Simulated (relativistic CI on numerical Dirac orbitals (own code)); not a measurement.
Method of calculation: Dirac-Coulomb-Breit CI, separate exchange-only KLI orbitals for each configuration, model QED, unscaled Slater integrals (own radial code, finite nucleus).

The strongest absorption lines from the ground level of an ion, among the configurations computed and to levels below about 1370 eV (vacuum wavelength in Å, gf): 20.572 (6.4), 20.661 (2.1), 20.746 (1.7), 21.591 (3.8), 22.539 (0.53), 25.913 (2.5), 25.949 (0.99), 26.486 (1.1).

(1) Which ion is it?
A. Bh60+
B. Cn65+
C. Cn67+
D. Ts70+

Results:

(1) B. Cn65+ has 47 electrons and the ground level 4s2 4p6 4d10 4f 2F°_5/2; the strongest line goes to 4s2 4p6 4d9 4f2 2F_5/2. The pattern of lines fixes the number of electrons, and along that sequence the line energies rise steadily with the charge (about as its square where n changes within one kind of shell, about linearly where n is kept but much faster in heavy ions where fine structure, which grows about as Z⁴, sets the gap, and irregularly where shells cross), which fixes Z. Configurations outside the model, such as inner-shell arrays, can give stronger lines. At this charge energies of transitions that change n are usually good to better than 1 %, and those within a shell (Δn = 0) to a few per cent.

LS names give the leading component of a level, which can be under half, so a name can repeat, a term be missing and a line seem to break the LS rules.

Time and hardware: the calculation behind this took 1.1 s (wall time) on one thread (processor not recorded).
